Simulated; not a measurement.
Molecular dynamics of AgH12O6F

Input:

```yaml
crystal:
  lattice:
    - [6.073178, 0.0, 0.0]
    - [0.0, 6.073178, 0.0]
    - [0.0, 0.0, 6.073178]
  atoms:
    - { symbol: O, position: [0.51121038, 0.03689819, 0.52410556] }
    - { symbol: H, position: [0.44466081, 0.13766311, 0.41391399] }
    - { symbol: H, position: [0.66821627, 0.06674534, 0.51345739] }
    - { symbol: O, position: [-0.09443962, 0.67031879, 0.01760042] }
    - { symbol: H, position: [0.05654927, 0.71770569, -0.01749682] }
    - { symbol: H, position: [-0.07839096, 0.52305682, 0.0826333] }
    - { symbol: O, position: [0.23470349, 0.02128647, 0.90445322] }
    - { symbol: H, position: [0.35706847, 0.02950775, 0.79958204] }
    - { symbol: H, position: [0.27743487, 0.12038257, 1.02494611] }
    - { symbol: O, position: [0.3708609, 0.58319228, 0.54146515] }
    - { symbol: H, position: [0.37390046, 0.49985446, 0.39941363] }
    - { symbol: H, position: [0.39620305, 0.73895764, 0.50620003] }
    - { symbol: O, position: [0.74402333, 0.2428575, 0.05716623] }
    - { symbol: H, position: [0.59881369, 0.25761882, 0.13122079] }
    - { symbol: H, position: [0.77837343, 0.08849471, 0.04719838] }
    - { symbol: O, position: [-0.00865749, 0.29021092, 0.62370777] }
    - { symbol: H, position: [0.05677378, 0.19834172, 0.73913377] }
    - { symbol: H, position: [0.10522056, 0.39681038, 0.58961118] }
    - { symbol: Ag, position: [0.66796588, 0.47623858, 0.7321812] }
    - { symbol: F, position: [0.36830944, 0.31181128, 0.22735825] }
basis:
  ecutwfc: 500.0
kpoints:
  mp_grid: { grid: [1, 1, 1] }
hamiltonian:
  xc: r2scan
  dispersion: d3bj
scf:
  occupations: { method: fermi_dirac, width: 0.05 }
  lower_state_search: "off"
md:
  timestep: 0.75
  n_steps: 50
  ensemble: nvt_langevin
  temperature: 350.0
  initial_velocities: maxwell_boltzmann
  seed: 808372
  friction: 0.02
```

Launched with:

```bash
$ dft run input.yaml --threads 1 --pin off --max-ram 3072MiB --backend cpu --events-out ev --progress --plain --runs-dir out
```

It starts from a partly relaxed structure (largest force component 0.95 eV/Å).

Output, in part (step lines):

```
md step     0: t =     0.00 fs  T =   332.5 K  F+E_penalty+E_count = -12018.23263006 eV  E_kin = 0.859579 eV  (9 SCF iters)
md step     1: t =     0.75 fs  T =   315.8 K  F+E_penalty+E_count = -12018.17491002 eV  E_kin = 0.816524 eV  (9 SCF iters)
md step     2: t =     1.50 fs  T =   251.6 K  F+E_penalty+E_count = -12018.05857410 eV  E_kin = 0.650312 eV  (8 SCF iters)
md step     3: t =     2.25 fs  T =   230.2 K  F+E_penalty+E_count = -12017.98215118 eV  E_kin = 0.595059 eV  (8 SCF iters)
md step     4: t =     3.00 fs  T =   236.5 K  F+E_penalty+E_count = -12017.99109150 eV  E_kin = 0.611475 eV  (8 SCF iters)
md step     5: t =     3.75 fs  T =   271.7 K  F+E_penalty+E_count = -12018.05461142 eV  E_kin = 0.702360 eV  (6 SCF iters)
md step     6: t =     4.50 fs  T =   261.5 K  F+E_penalty+E_count = -12018.08142837 eV  E_kin = 0.676147 eV  (6 SCF iters)
md step     7: t =     5.25 fs  T =   247.0 K  F+E_penalty+E_count = -12018.02628192 eV  E_kin = 0.638589 eV  (6 SCF iters)
md step     8: t =     6.00 fs  T =   216.8 K  F+E_penalty+E_count = -12017.90326295 eV  E_kin = 0.560463 eV  (6 SCF iters)
md step     9: t =     6.75 fs  T =   157.3 K  F+E_penalty+E_count = -12017.80213086 eV  E_kin = 0.406604 eV  (6 SCF iters)
md step    10: t =     7.50 fs  T =   173.9 K  F+E_penalty+E_count = -12017.81032817 eV  E_kin = 0.449663 eV  (8 SCF iters)
md step    11: t =     8.25 fs  T =   212.3 K  F+E_penalty+E_count = -12017.89275463 eV  E_kin = 0.548901 eV  (6 SCF iters)
md step    12: t =     9.00 fs  T =   252.6 K  F+E_penalty+E_count = -12017.95660774 eV  E_kin = 0.652972 eV  (7 SCF iters)
md step    13: t =     9.75 fs  T =   255.5 K  F+E_penalty+E_count = -12017.93873390 eV  E_kin = 0.660396 eV  (6 SCF iters)
md step    14: t =    10.50 fs  T =   238.0 K  F+E_penalty+E_count = -12017.85991992 eV  E_kin = 0.615315 eV  (6 SCF iters)
md step    15: t =    11.25 fs  T =   220.6 K  F+E_penalty+E_count = -12017.80191689 eV  E_kin = 0.570286 eV  (7 SCF iters)
md step    16: t =    12.00 fs  T =   235.3 K  F+E_penalty+E_count = -12017.81329947 eV  E_kin = 0.608307 eV  (7 SCF iters)
md step    17: t =    12.75 fs  T =   242.7 K  F+E_penalty+E_count = -12017.85285257 eV  E_kin = 0.627428 eV  (6 SCF iters)
md step    18: t =    13.50 fs  T =   261.6 K  F+E_penalty+E_count = -12017.85815043 eV  E_kin = 0.676324 eV  (7 SCF iters)
md step    19: t =    14.25 fs  T =   251.7 K  F+E_penalty+E_count = -12017.80258785 eV  E_kin = 0.650647 eV  (7 SCF iters)
md step    20: t =    15.00 fs  T =   241.9 K  F+E_penalty+E_count = -12017.73573454 eV  E_kin = 0.625245 eV  (8 SCF iters)
md step    21: t =    15.75 fs  T =   224.5 K  F+E_penalty+E_count = -12017.71612696 eV  E_kin = 0.580466 eV  (7 SCF iters)
md step    22: t =    16.50 fs  T =   243.3 K  F+E_penalty+E_count = -12017.74488510 eV  E_kin = 0.628961 eV  (7 SCF iters)
md step    23: t =    17.25 fs  T =   248.1 K  F+E_penalty+E_count = -12017.75199141 eV  E_kin = 0.641271 eV  (6 SCF iters)
md step    24: t =    18.00 fs  T =   236.6 K  F+E_penalty+E_count = -12017.70124456 eV  E_kin = 0.611675 eV  (7 SCF iters)
md step    25: t =    18.75 fs  T =   220.3 K  F+E_penalty+E_count = -12017.64241501 eV  E_kin = 0.569435 eV  (6 SCF iters)
md step    26: t =    19.50 fs  T =   220.9 K  F+E_penalty+E_count = -12017.63466119 eV  E_kin = 0.571086 eV  (6 SCF iters)
md step    27: t =    20.25 fs  T =   266.2 K  F+E_penalty+E_count = -12017.68537639 eV  E_kin = 0.688274 eV  (6 SCF iters)
md step    28: t =    21.00 fs  T =   299.1 K  F+E_penalty+E_count = -12017.75249202 eV  E_kin = 0.773240 eV  (6 SCF iters)
md step    29: t =    21.75 fs  T =   309.5 K  F+E_penalty+E_count = -12017.78661827 eV  E_kin = 0.800023 eV  (7 SCF iters)
md step    30: t =    22.50 fs  T =   303.6 K  F+E_penalty+E_count = -12017.74962689 eV  E_kin = 0.784826 eV  (8 SCF iters)
md step    31: t =    23.25 fs  T =   280.6 K  F+E_penalty+E_count = -12017.67378481 eV  E_kin = 0.725339 eV  (7 SCF iters)
md step    32: t =    24.00 fs  T =   264.0 K  F+E_penalty+E_count = -12017.62457755 eV  E_kin = 0.682587 eV  (7 SCF iters)
md step    33: t =    24.75 fs  T =   256.4 K  F+E_penalty+E_count = -12017.62581619 eV  E_kin = 0.662717 eV  (7 SCF iters)
md step    34: t =    25.50 fs  T =   265.8 K  F+E_penalty+E_count = -12017.66555901 eV  E_kin = 0.687232 eV  (7 SCF iters)
md step    35: t =    26.25 fs  T =   283.0 K  F+E_penalty+E_count = -12017.68754464 eV  E_kin = 0.731687 eV  (6 SCF iters)
md step    36: t =    27.00 fs  T =   286.3 K  F+E_penalty+E_count = -12017.65161711 eV  E_kin = 0.740185 eV  (7 SCF iters)
md step    37: t =    27.75 fs  T =   294.8 K  F+E_penalty+E_count = -12017.58859594 eV  E_kin = 0.762098 eV  (7 SCF iters)
md step    38: t =    28.50 fs  T =   293.5 K  F+E_penalty+E_count = -12017.57508107 eV  E_kin = 0.758769 eV  (7 SCF iters)
md step    39: t =    29.25 fs  T =   309.3 K  F+E_penalty+E_count = -12017.64238683 eV  E_kin = 0.799679 eV  (7 SCF iters)
md step    40: t =    30.00 fs  T =   343.9 K  F+E_penalty+E_count = -12017.72133046 eV  E_kin = 0.889119 eV  (9 SCF iters)
md step    41: t =    30.75 fs  T =   364.6 K  F+E_penalty+E_count = -12017.72622607 eV  E_kin = 0.942553 eV  (6 SCF iters)
md step    42: t =    31.50 fs  T =   355.0 K  F+E_penalty+E_count = -12017.64334557 eV  E_kin = 0.917670 eV  (7 SCF iters)
md step    43: t =    32.25 fs  T =   327.2 K  F+E_penalty+E_count = -12017.55365519 eV  E_kin = 0.845901 eV  (6 SCF iters)
md step    44: t =    33.00 fs  T =   328.6 K  F+E_penalty+E_count = -12017.56933013 eV  E_kin = 0.849432 eV  (7 SCF iters)
md step    45: t =    33.75 fs  T =   363.9 K  F+E_penalty+E_count = -12017.67269581 eV  E_kin = 0.940810 eV  (7 SCF iters)
md step    46: t =    34.50 fs  T =   381.0 K  F+E_penalty+E_count = -12017.73670127 eV  E_kin = 0.985076 eV  (6 SCF iters)
md step    47: t =    35.25 fs  T =   364.9 K  F+E_penalty+E_count = -12017.68179130 eV  E_kin = 0.943261 eV  (7 SCF iters)
md step    48: t =    36.00 fs  T =   297.0 K  F+E_penalty+E_count = -12017.53121589 eV  E_kin = 0.767913 eV  (6 SCF iters)
md step    49: t =    36.75 fs  T =   256.4 K  F+E_penalty+E_count = -12017.41043820 eV  E_kin = 0.662932 eV  (7 SCF iters)
md step    50: t =    37.50 fs  T =   241.0 K  F+E_penalty+E_count = -12017.42085938 eV  E_kin = 0.623072 eV  (8 SCF iters)
```

The run went to its last step. The mean temperature of the second half is 15 % below the set value. A run of 0.037 ps of so small a system gives no equilibrium averages. Limits of this set-up: coarse k mesh.

Mean squared displacements from the first frame to the last, about the centre of mass: O 0.04 Å², H 0.08 Å², Ag 0.00 Å², F 0.02 Å².

Last frame:

```xyz
20
Lattice="6.0732 0.0000 0.0000 0.0000 6.0732 0.0000 0.0000 0.0000 6.0732" Properties=species:S:1:pos:R:3
O 3.152 0.309 3.438
H 2.954 1.014 2.870
H 4.152 0.373 3.616
O -0.500 4.008 0.060
H 0.213 4.614 -0.088
H -0.112 3.244 0.596
O 1.339 0.285 5.574
H 2.155 0.190 5.008
H 1.614 1.019 6.179
O 2.235 3.550 3.067
H 2.318 3.098 2.246
H 2.515 4.447 2.973
O 4.489 1.427 0.155
H 3.672 1.602 0.717
H 4.935 0.542 0.213
O -0.001 1.923 3.868
H 0.341 1.281 4.488
H 0.843 2.400 3.597
Ag 4.084 2.873 4.446
F 2.320 1.950 1.249
```

Time of the run: 15 min on 1 thread of Arm Neoverse V1, on a shared host, peak memory 0.8 GiB.
